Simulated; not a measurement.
Input (CCSD(T)/aug-cc-pVDZ):

Input:
```yaml
crystal:
  periodic: [false, false, false]
  atoms:
    - {symbol: C, position_ang: [-1.94066977, -0.20121438, -0.31648920]}
    - {symbol: C, position_ang: [-0.62923603, -0.04730212, 0.46914420]}
    - {symbol: C, position_ang: [0.51162928, 0.04847064, -0.49660367]}
    - {symbol: O, position_ang: [1.82473023, 0.25090033, 0.33402368]}
    - {symbol: H, position_ang: [-1.93813166, -1.10196070, -0.93088562]}
    - {symbol: H, position_ang: [-2.12155977, 0.66026270, -0.95969761]}
    - {symbol: H, position_ang: [-2.76997795, -0.27577569, 0.38432706]}
    - {symbol: H, position_ang: [-0.66563911, 0.85062281, 1.08836225]}
    - {symbol: H, position_ang: [-0.49501407, -0.91382610, 1.12395151]}
    - {symbol: H, position_ang: [0.50525323, 0.94365504, -1.11189190]}
    - {symbol: H, position_ang: [0.68600474, -0.84917172, -1.08515396]}
    - {symbol: H, position_ang: [2.64514613, 0.25645477, -0.19366755]}
    - {symbol: H, position_ang: [1.90573590, -0.37718851, 1.07615838]}
basis:
  gaussian:
    orbitals: aug-cc-pVDZ
total_charge: 1
magnetization: {spin_polarized: false}
correlation: {method: ccsd_t, electrons: outside_noble_gas}
output: {forces: true}
```

Output:

```
Functional definition: HF
integrals: 0.65 GiB planned
1686 factors; integrals over basis functions are off by at most 6.6e-4 eV
mean field: 0.77 GiB planned
mean field evaluation 1: about -5257.7327 eV, gradient 5.3e1 eV
mean field evaluation 2: about -5257.7898 eV, gradient 5.3e1 eV
mean field evaluation 4: about -5264.2603 eV, gradient 3.8e0 eV
mean field evaluation 8: about -5264.3172 eV, gradient 2.6e-1 eV
mean field evaluation 16: about -5262.9583 eV, gradient 2.4e1 eV
mean field -5264.31752535 eV, -193.4601007739 hartree, gradient 2.1e-6 eV, S^2 0.000000; 0 other end points of the search recorded, 0 dependent functions left out
4 core orbitals not correlated
reference -5264.31752535 eV, -193.4601007739 hartree; 13, 13 occupied and 156, 156 virtual orbitals, 1686 factors
densities: 4.03 GiB planned
second order -17.57291476 eV of doubles, -0.00000000 eV of singles
coupled cluster: 2.03 GiB planned
cycle   1  -18.46062573 eV  change   -8.9e-1 eV  update   8.4e-2
cycle   2  -18.91607337 eV  change   -4.6e-1 eV  update   2.4e-2
cycle   3  -18.99882123 eV  change   -8.3e-2 eV  update   1.0e-2
cycle   4  -18.99760143 eV  change    1.2e-3 eV  update   2.3e-3
cycle   5  -18.99794989 eV  change   -3.5e-4 eV  update   8.7e-4
cycle   6  -18.99812942 eV  change   -1.8e-4 eV  update   2.9e-4
cycle   7  -18.99802489 eV  change    1.0e-4 eV  update   1.2e-4
cycle   8  -18.99800069 eV  change    2.4e-5 eV  update   4.3e-5
cycle   9  -18.99800144 eV  change   -7.5e-7 eV  update   1.5e-5
cycle  10  -18.99799677 eV  change    4.7e-6 eV  update   4.9e-6
perturbative correction -0.56180242 eV, -0.0206458581 hartree
the calculation of the forces begins
Total energy: -5283.87732453 eV, -194.1789101358 hartree
Atom 0 at    -1.940670    -0.201214    -0.316489 Å, force     0.117691     0.014326     0.033774 eV/Å
Atom 1 at    -0.629236    -0.047302     0.469144 Å, force    -0.135351    -0.015267     0.099876 eV/Å
Atom 2 at     0.511629     0.048471    -0.496604 Å, force     0.255503    -0.044284     0.029580 eV/Å
Atom 3 at     1.824730     0.250900     0.334024 Å, force    -0.112673     0.265734     0.099437 eV/Å
Atom 4 at    -1.938132    -1.101961    -0.930886 Å, force     0.018853    -0.412534    -0.272917 eV/Å
Atom 5 at    -2.121560     0.660263    -0.959698 Å, force    -0.066872     0.396597    -0.287935 eV/Å
Atom 6 at    -2.769978    -0.275776     0.384327 Å, force    -0.358597    -0.032141     0.315126 eV/Å
Atom 7 at    -0.665639     0.850623     1.088362 Å, force    -0.004367     0.387350     0.252394 eV/Å
Atom 8 at    -0.495014    -0.913826     1.123952 Å, force     0.068521    -0.364306     0.263255 eV/Å
Atom 9 at     0.505253     0.943655    -1.111892 Å, force     0.017533     0.408334    -0.258835 eV/Å
Atom 10 at     0.686005    -0.849172    -1.085154 Å, force     0.070492    -0.396906    -0.254321 eV/Å
Atom 11 at     2.645146     0.256455    -0.193668 Å, force     0.070963    -0.089365    -0.034766 eV/Å
Atom 12 at     1.905736    -0.377189     1.076158 Å, force     0.058304    -0.117539     0.015331 eV/Å
Dipole moment:     1.117797    -0.117636     0.031979 e Å
```
